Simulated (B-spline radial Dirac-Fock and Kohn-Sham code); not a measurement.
**Form factor and incoherent scattering function of V²⁺**

System: vanadium as V²⁺, [Ar] 3d3, inside a Watson sphere of charge -2 and radius 3 Å (a model of the Madelung potential; inside it an electron's potential energy is raised by 9.6 eV).

The computed values come from an atomic code on a B-spline grid: Dirac-Fock orbitals of the configuration average with a finite nucleus. f₀ is the Fourier transform of the spherical electron density, S the Waller-Hartree incoherent function, and s = sin θ/λ.

```csv
s (Å⁻¹),f₀,S
0,21.000,0.000
0.05,20.700,0.345
0.1,19.857,1.268
0.15,18.612,2.521
0.2,17.138,3.873
0.25,15.595,5.185
0.3,14.101,6.400
0.35,12.732,7.507
0.4,11.526,8.506
0.45,10.497,9.403
0.5,9.639,10.205
0.6,8.358,11.543
0.7,7.501,12.584
0.8,6.893,13.412
0.9,6.408,14.103
1,5.973,14.707
1.1,5.553,15.254
1.2,5.138,15.755
1.4,4.330,16.631
1.6,3.600,17.347
1.8,2.989,17.915
2,2.505,18.360
2.5,1.756,19.101
3,1.404,19.556
3.5,1.217,19.882
4,1.087,20.138
5,0.868,20.503
6,0.676,20.722
```

f₀ starts at the number of electrons, 21, and has fallen to half at s ≈ 0.45 Å⁻¹. The sum of ⟨r²⟩ over the electrons is 16.53 bohr².
